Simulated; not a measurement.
All-electron atom: He+ in 1s1. Method: non-relativistic Kohn-Sham, PBEsol, spin-polarised, spherical densities, point nucleus; open shells are filled with parallel spins first; computed with a radial shooting solver on a logarithmic mesh with Libxc functionals.

Radial electron density D(r) = 4 pi r^2 rho(r):

| r (bohr) | D(r) (e/bohr) |
|---|---|
| 0.046 | 0.05600 |
| 0.04983 | 0.06471 |
| 0.05355 | 0.07362 |
| 0.05801 | 0.08485 |
| 0.06234 | 0.09629 |
| 0.06753 | 0.1107 |
| 0.07258 | 0.1252 |
| 0.07862 | 0.1434 |
| 0.08449 | 0.1617 |
| 0.09153 | 0.1845 |
| 0.09836 | 0.2072 |
| 0.1066 | 0.2353 |
| 0.1145 | 0.2631 |
| 0.124 | 0.2971 |
| 0.1333 | 0.3305 |
| 0.1444 | 0.3708 |
| 0.1552 | 0.4099 |
| 0.1681 | 0.4565 |
| 0.1807 | 0.5012 |
| 0.1957 | 0.5534 |
| 0.2103 | 0.6025 |
| 0.2278 | 0.6587 |
| 0.2448 | 0.7102 |
| 0.2652 | 0.7676 |
| 0.285 | 0.8184 |
| 0.3088 | 0.8727 |
| 0.3318 | 0.9185 |
| 0.3595 | 0.9645 |
| 0.3863 | 1.0000 |
| 0.4185 | 1.031 |
| 0.4497 | 1.051 |
| 0.4872 | 1.061 |
| 0.5236 | 1.060 |
| 0.5672 | 1.045 |
| 0.6095 | 1.020 |
| 0.6603 | 0.9778 |
| 0.7096 | 0.9285 |
| 0.7686 | 0.8621 |
| 0.826 | 0.7935 |
| 0.8948 | 0.7097 |
| 0.9616 | 0.6301 |
| 1.042 | 0.5398 |
| 1.119 | 0.4597 |
| 1.213 | 0.3748 |
| 1.303 | 0.3043 |
| 1.412 | 0.2345 |
| 1.517 | 0.1804 |
| 1.644 | 0.1303 |
| 1.766 | 0.09419 |
| 1.913 | 0.06318 |
| 2.056 | 0.04249 |
| 2.228 | 0.02613 |
| 2.394 | 0.01614 |
| 2.593 | 0.008959 |
| 2.787 | 0.005009 |
| 3.019 | 0.002468 |

D(r) has 1 maximum, at r = 0.499 bohr.

Timing: the calculation behind this needed 0.02 s on one thread (processor not recorded).
